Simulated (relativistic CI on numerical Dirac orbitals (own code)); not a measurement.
# Bk⁵⁺: q coefficients and field-shift factors

Calculated at this level of theory: Dirac-Coulomb-Breit CI, separate exchange-only KLI orbitals for each configuration, valence Slater integrals scaled by 0.85, P86 correlation energy added to each configuration, derivatives by finite differences, QED left out (own radial code, finite nucleus).

CI space (outside the closed core [Rn]): 5f⁶, 5f⁵7s, 5f⁴7s². The list is cut by size and lacks configurations that can hold low levels.

With x = (α/α₀)² − 1 an excitation energy changes as ω = ω₀ + qx; K = 2q/ω₀ is the relative enhancement. Terms are leading LS components, so labels can repeat. The field-shift factor is F = δν/δ⟨r²⟩ for the transition from the lowest level.

Lowest level 5f⁶ ⁵D0.

```
   Level  ω₀ (cm⁻¹)  q (cm⁻¹)  F (GHz/fm²)
 5f⁶ ⁷F1     4553.4      8487         3.15
 5f⁶ ⁷F2     8616.6     13900         5.33
 5f⁶ ⁷F3    11945.5     16960         6.71
 5f⁶ ⁷F4    14688.9     18660         7.61
 5f⁶ ⁷F5    16818.1     19010         8.04
 5f⁶ ⁷F0    17297.9     12020         6.23
 5f⁶ ⁷F6    17760.0     15580         7.21
 5f⁶ ⁵D1    23867.9     16130         8.45
 5f⁶ ⁵L6    25071.3      9329         6.68
 5f⁶ ⁵G2    29328.7      8489         7.13
 5f⁶ ⁵D2    29826.8     18230         9.99
 5f⁶ ⁵H3    30642.9      9938         7.72
 5f⁶ ⁵L7    31062.6     13930         8.95
 5f⁶ ⁵H5    31454.4     12860         8.67
 5f⁶ ⁵H4    32134.8     12480         8.67
 5f⁶ ⁵L6    33049.7     18110         10.4
 5f⁶ ⁵D3    34554.0     17010         10.4
 5f⁶ ⁵L8    34716.4     16800         10.3
5f⁶ ⁵L10    35932.7     14810         9.96
 5f⁶ ⁵G4    36455.0     12910         9.46
 5f⁶ ⁵L9    36947.9     18450         11.1
 5f⁶ ⁵G2    37708.2     13380         9.82
 5f⁶ ⁵D0    37824.2     18270         11.3
```

At this charge configurations can still be misplaced by up to about 7 % of their energy. Levels and lines within the n = 5 or 6 shells can be off by up to 10 % or somewhat more, and those that change n by about 2 %, since core polarisation is missing.

(1) Which transition from the lowest level has the largest |K|?

Answers

(1) 5f⁶ ⁷F1 at 4553.4 cm⁻¹, K = 3.73.
